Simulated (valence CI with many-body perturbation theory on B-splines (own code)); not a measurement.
# Sensitivity of CI+MBPT for Og¹¹¹⁺

Computed by relativistic CI+MBPT: five valence electrons over a frozen Dirac-Fock core [He], radial functions for each j: 6 s, 6 p, 5 d, 3 f, 1 g, with the one-electron correlation potential Σ1, the two-electron term Σ2, the three-electron term Σ3, Breit, model QED; selected CI, second order for the rest, scaled by the run's own slope (own B-spline code, finite nucleus).

The last digits are not significant, and no measured levels were compared; by estimate large intervals hold to a few tenths of a per cent, small ones and those within an open d or f shell to about a per cent. Among the levels kept, up to 1100 cm⁻¹ of a level comes from second order outside the variational space, and about a tenth of that is noise between levels of different J, which matters for small intervals. The start configuration was taken from a lighter ion of the sequence.

The reference run has the lowest level (2s^2 2p1/2^2 2p3/2) J=3/2 and an ionisation energy of 45453.3 eV. Its largest variational space holds 10000 state functions.

Levels are named by their leading jj configuration (3d3/2^4 stands for four electrons in 3d with j = 3/2), which in mixed levels can hold well under half, so a name can repeat and another be missing.

Changed runs:
A. correlating orbitals by l 3 3 3 2 1 → 6 3 1 3 1
B. averaging of valence orbitals over low configurations on → off; highest l with Σ1, explicit Σ2 and valence Breit (higher l get mean screening factors) 3 → 1
C. size limit of the variational space 10000 → 6000
D. box radius (bohr) 0.52114 → 0.34 (bad on purpose)

Excitation energies of the reference run in eV, and shifts in cm⁻¹:

| Level | Reference | A | B | C | D |
| --- | --- | --- | --- | --- | --- |
| (2s^2 2p1/2 2p3/2^2) J=3/2 | 15145 | -1808 | -3220 | -8.3 | +21 |
| (2s^2 2p1/2 2p3/2^2) J=5/2 | 15151 | -1797 | -2680 | +0.3 | +1.8 |
| (2s^2 2p1/2 2p3/2^2) J=1/2 | 15280 | -1354 | -1594 | +7.9 | +73 |
| (2s 2p1/2^2 2p3/2^2) J=5/2 | 15660 | -1652 | -350 | -7.3 | +28 |
| (2s 2p1/2^2 2p3/2^2) J=1/2 | 15883 | -1073 | +2445 | +6.0 | +124 |
| (2s 2p1/2^2 2p3/2^2) J=3/2 | 15888 | -1148 | +1963 | -25 | +69 |
| (2s^2 2p1/2^2 3s) J=1/2 | 20481 | +13 | -3096 | +8.5 | +135 |
| (2s^2 2p1/2^2 3p1/2) J=1/2 | 20642 | +383 | -2095 | +9.1 | +70 |
| (2s^2 2p1/2^2 3p3/2) J=3/2 | 25105 | -445 | -2813 | -10 | +2168 |
| (2s^2 2p1/2^2 3d3/2) J=3/2 | 25257 | -597 | -164077 | -14 | +606 |
| (2s^2 2p1/2^2 3d5/2) J=5/2 | 26081 | -608 | -43729 | -5.9 | +1156 |
| (2s^2 2p3/2^3) J=3/2 | 30551 | -2210 | -3527 | +3.0 | +55 |
| Ionisation energy (eV) | 45453.3 | -0.082 | -0.5 | +0.0012 | -0.0066 |

Timing: 5 timed runs behind this needed 5.6 to 7.4 s of wall time each (median 6.3 s), on one thread of Arm Neoverse V1. The hosts were shared with other jobs, which can slow a run.
